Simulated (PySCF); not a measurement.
## Computed spin Hamiltonian

C₇H₆NS (doublet state).
Structure used (GFN2-xTB), in Å, numbered top down from 1:
```xyz
15
C7H6NS angstrom
C      4.325    0.195    0.309
C      3.007    0.039    0.284
C      1.774   -0.086    0.244
C      0.431   -0.269    0.235
N     -0.464    0.459   -0.376
C     -1.714    0.020   -0.192
C     -2.857    0.736   -0.822
C     -1.826   -1.103    0.596
S     -0.299   -1.649    1.142
H      4.952   -0.486    0.858
H      4.798    1.004   -0.220
H     -2.881    1.768   -0.477
H     -3.796    0.250   -0.574
H     -2.732    0.750   -1.903
H     -2.721   -1.622    0.874
```

The hyperfine couplings belong to this conformer and change with its torsions.

The species is `[CH2]C#CC1=NC(C)=CS1` [radical].

Level of theory: UKS B3LYP, pcH-1 on C H N S, non-relativistic, mean-field spin-orbit, GIAO (PySCF 2.14.0). Geometry: GFN2-xTB; no solvent, vibrations or thermal averaging. Couplings are sensitive to structure, and on GFN2-xTB geometries they can be far from those on DFT ones. The SCF solution wasn't tested for stability. ⟨S²⟩ is 0.785 where a pure state has 0.75.

```json
{
  "g1, g2, g3": "2.00220, 2.00464, 2.00579",
  "g_iso": "2.00421",
  "Form of g": "rhombic: the two nearest values differ by 32 % of g3 − g1",
  "⟨S²⟩": "0.7847 (exact 0.7500)",
  "α and β electrons": "36, 35",
  "HOMO–LUMO gap, α and β orbitals": "4.27, 3.69 eV"
}
```

Isotropic coupling and dipolar principal values T1 to T3, in mT; ρ(0) is the spin density at the nucleus (MHz turned into mT with g_iso):

| atom | isotope | a_iso | of which spin–orbit | T1 | T2 | T3 | Mulliken spin population | ρ(0) (bohr⁻³) |
| --- | --- | --- | --- | --- | --- | --- | --- | --- |
| C1 | 13C | 1.69 | 0.00 | -1.61 | -1.57 | 3.18 | 0.59 | 0.0422 |
| C2 | 13C | -1.93 | 0.00 | -0.73 | -0.01 | 0.74 | -0.23 | -0.0483 |
| C3 | 13C | 1.46 | 0.00 | -1.41 | -1.00 | 2.41 | 0.44 | 0.0365 |
| C4 | 13C | -1.26 | 0.00 | -0.73 | 0.30 | 0.43 | -0.15 | -0.0315 |
| N5 | 14N | 0.28 | 0.00 | -0.28 | -0.27 | 0.55 | 0.17 | 0.0241 |
| C6 | 13C | -0.54 | 0.00 | -0.30 | 0.12 | 0.18 | -0.06 | -0.0135 |
| C7 | 13C | 0.03 | 0.00 | -0.02 | 0.00 | 0.02 | 0.00 | 0.0007 |
| C8 | 13C | 0.67 | 0.00 | -0.66 | -0.64 | 1.30 | 0.21 | 0.0167 |
| S9 | 33S | 0.13 | 0.00 | -0.39 | -0.29 | 0.68 | 0.09 | 0.0111 |
| H10 | 1H | -1.44 | 0.00 | -0.74 | -0.02 | 0.76 | -0.03 | -0.0091 |
| H11 | 1H | -1.45 | 0.00 | -0.74 | -0.02 | 0.76 | -0.03 | -0.0091 |
| H12 | 1H | -0.14 | 0.00 | -0.03 | -0.01 | 0.05 | 0.00 | -0.0009 |
| H13 | 1H | -0.02 | 0.00 | -0.03 | -0.03 | 0.06 | 0.00 | -0.0001 |
| H14 | 1H | -0.15 | 0.00 | -0.03 | -0.01 | 0.05 | 0.00 | -0.0009 |
| H15 | 1H | -0.50 | 0.00 | -0.32 | -0.03 | 0.34 | -0.01 | -0.0032 |

The Mulliken spin populations are largest on C1 (+0.59), C3 (+0.44), C2 (-0.23) and C8 (+0.21). Four atoms exceed +0.15. The angles at C1 add up to 360.0°, so it is planar.

C1, the radical centre as drawn in `[CH2]C#Cc1nc(C)cs1`, holds a spin population of +0.59 out of 1.

Axes: g2 points within 9° of the C1–H10 bond.

Under fast tumbling the dipolar parts average out, and these isotropic splittings remain: 1 × 1H (H11, I = 1/2, 2 lines) with 1.45 mT, 1 × 1H (H10, I = 1/2, 2 lines) with 1.44 mT, 1 × 1H (H15, I = 1/2, 2 lines) with 0.50 mT, 1 × 14N (N5, I = 1, 3 lines) with 0.28 mT and 3 × 1H (H12/H13/H14, I = 1/2, 4 lines) with 0.10 mT.

Class means assume fast exchange of nuclei equivalent by connectivity; if that motion is slow, each nucleus keeps its own coupling. H10 and H11 aren't averaged: C1 is flat or nearly so (angle sum 360°), and its turn about the short C1–C2 bond (1.33 Å) is taken as slow.

The 13C coupling of C2 (-54.2 MHz) shows only in satellite lines or after enrichment, since that isotope makes up about 1.07 % of natural carbon.

β density exceeds α density at some nuclei, such as C2 (-0.0483), C4 (-0.0315) and C6 (-0.0135), spin density in bohr⁻³. In a single determinant that takes different orbitals for the two spins, that is spin polarisation.

The PySCF run behind this (15 atoms in its input) took 2 min (wall time) on one thread of Intel Xeon Platinum 8259CL, with a peak memory of 1 GiB. The host was shared, so the time is rough.
